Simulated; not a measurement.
Species: Sr4+. Configuration: [Ar] 3d10 4s2 4p4. Method: Dirac Kohn-Sham, PBEsol, spin-unpolarised, spherical densities, finite nucleus; open shells are shared between the two j in proportion to 2j + 1; Fermi nuclear charge, rms radius 4.224 fm; computed with a radial shooting solver on a logarithmic mesh with Libxc functionals.

Normalised radial functions P(r) = r R(r) (large component), r in bohr:

```
   r/bohr * 4p1/2 (the largest magnitude, 0.953, reaches the edge; | marks zero)
 0.002865                             *
 0.003283                             *
 0.003731                             *
  0.00424                             *
 0.004819                             *
 0.005477                             *
 0.006275                             *
 0.007132                             *
 0.008106                             *
 0.009213                             |*
  0.01056                             |*
    0.012                             |*
  0.01363                             |*
   0.0155                             |*
  0.01761                             | *
  0.02018                             | *
  0.02293                             |  *
  0.02607                             |  *
  0.02963                             |   *
  0.03394                             |   *
  0.03858                             |    *
  0.04384                             |     *
  0.04983                             |      *
  0.05664                             |      *
  0.06489                             |       *
  0.07375                             |       *
  0.08382                             |        *
  0.09526                             |        *
   0.1091                             |       *
    0.124                             |      *
    0.141                             |    *
   0.1602                             | *
   0.1821                            *|
   0.2086                         *   |
   0.2371                      *      |
   0.2695                   *         |
   0.3063                *            |
   0.3509               *             |
   0.3989                *            |
   0.4533                  *          |
   0.5152                      *      |
   0.5856                            *|
   0.6709                             |     *
   0.7625                             |           *
   0.8667                             |                 *
    0.985                             |                      *
    1.128                             |                         *
    1.283                             |                          *
    1.458                             |                         *
    1.657                             |                      *
    1.883                             |                 *
    2.157                             |             *
    2.452                             |        *
    2.787                             |     *
    3.167                             |  *
    3.629                             | *
    4.124                             |*
    4.687                             *
```

4p1/2: eigenvalue -65.573 eV, 2 radial nodes at r = 0.178, 0.601 bohr, <r> = 1.42 bohr, 90 % of the charge inside 2.09 bohr.

Time and hardware: the run behind this took 0.08 s (wall time) on one thread (processor not recorded).
